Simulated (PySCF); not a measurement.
A species of formula C5H10ClNSi2 has this rotational fingerprint, computed with PBE0/pcSseg-1 in PySCF (dipole) on a GFN2-xTB geometry, gas phase:

| Item | Value |
| --- | --- |
| Rotational constants | A = 1331, B = 750.0, C = 643.8 MHz |
| Dipole components | \|μa\| = 4.15 D, \|μb\| = 1.31 D, \|μc\| = 1.05 D |
| Inertial defect | -268.68 u·Å² |
| κ | -0.69 |

**Question.** Which candidate fits, each taken in the one conformer that was computed?
A. `[CH3:1][C@@H:2]1[SiH2:3][C@@H:4]([C:5]#[N:6])[Si@@H:7]1[CH2:8][Cl:9]` with C4–Si7–C8–Cl9 -41°, C1–C2–Si3–C4 -135°, C2–Si3–C4–C5 -106°, Si3–C4–Si7–C8 103°, C1–C2–Si7–C4 135°
B. `[N:1]#[C:2][Si@@H:3]1[CH2:4][CH2:5][C@@H:6]([Cl:7])[SiH2:8][CH2:9]1` with C2–Si3–C4–C5 -64°, Si3–C4–C5–C6 -62°, C4–C5–C6–Cl7 -57°, C5–C6–Si8–C9 -54°
C. `[N:1]#[C:2][Si@@H:3]1[CH2:4][CH2:5][C@H:6]([Cl:7])[SiH2:8][CH2:9]1` with C2–Si3–C4–C5 -175°, Si3–C4–C5–C6 64°, C4–C5–C6–Cl7 58°, C5–C6–Si8–C9 52°

**Answer.** A. It is C[C@@H]1[SiH2][C@@H](C#N)[Si@@H]1CCl, an asymmetric top, point group C1. The candidates at the same level (rigid rotor, commonest isotopes):

```json
{"SMILES": "N#C[Si@@H]1CC[C@H](Cl)[SiH2]C1", "A (MHz)": "1576", "B (MHz)": "632.0", "C (MHz)": "571.5", "μa (D)": "3.13", "μb (D)": "1.74", "μc (D)": "2.76", "Δ (u·Å²)": "-236.10", "point group": "C1", "rotor": "asymmetric top"}
{"SMILES": "C[C@@H]1[SiH2][C@@H](C#N)[Si@@H]1CCl", "A (MHz)": "1331", "B (MHz)": "750.0", "C (MHz)": "643.8", "μa (D)": "4.15", "μb (D)": "1.31", "μc (D)": "1.05", "Δ (u·Å²)": "-268.68", "point group": "C1", "rotor": "asymmetric top"}
{"SMILES": "N#C[Si@@H]1CC[C@@H](Cl)[SiH2]C1", "A (MHz)": "1673", "B (MHz)": "686.5", "C (MHz)": "625.0", "μa (D)": "1.85", "μb (D)": "0.24", "μc (D)": "1.16", "Δ (u·Å²)": "-229.63", "point group": "C1", "rotor": "asymmetric top"}
```

`N#C[Si@@H]1CC[C@H](Cl)[SiH2]C1` has A 18 % too high; `N#C[Si@@H]1CC[C@@H](Cl)[SiH2]C1` has A 26 % too high. No structure here is proved a minimum.

Cost: 3 timed runs behind this (PBE0/pcSseg-1 NMR shielding; inputs of 19 atoms) took 91 s to 1.9 min of wall time each, on one thread of Arm Neoverse N1. The hosts were shared with other jobs.
